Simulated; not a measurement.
Polarisabilities and homonuclear dispersion coefficients (atomic units). Code: a radial shooting solver on a logarithmic mesh with Libxc functionals. Model: scalar-relativistic Kohn-Sham, LDA (Slater exchange, VWN5 correlation), spin-polarised, spherical densities, finite nucleus; open shells are filled with parallel spins first (spin-orbit coupling, left out, can overturn this in heavy ions); Fermi nuclear charge, rms radius of each element as measured or else 0.836 A^(1/3) + 0.57 fm. Response by self-consistent Sternheimer equations with the Hartree and adiabatic LDA kernel, the relativistic mass of each level held fixed and spin-orbit coupling left out. For heavy and open-shell atoms this level of theory can miss by tens of per cent. "Uncoupled" leaves out the induced potential. Quadrupole and octupole values are given only where no p, d or f shell is open.

species  configuration  alpha1 (bohr^3)  alpha1, uncoupled     C6  recommended alpha1
Pr+       [Xe] 4f3 6s1            90.96              640.6  827.6                   -
Pb+           [Hg] 6p1            26.50              43.23  225.9                   -
Hf2+     [Xe] 4f14 5d2            15.41              21.49  80.56                   -
Md       [Rn] 5f13 7s2            105.2              184.1   1417          109 +/- 20
Si        [Ne] 3s2 3p2            41.88              62.04  342.8        37.3 +/- 0.7
Bk+       [Rn] 5f9 7s1            51.26              90.93  467.0                   -

Recommended values: Schwerdtfeger and Nagle, table of static dipole polarisabilities (2023 update), measured or computed.

Run times: 6 timed runs behind this took 0.5 to 2.7 s of wall time each (median 2 s), on one thread (processor not recorded).
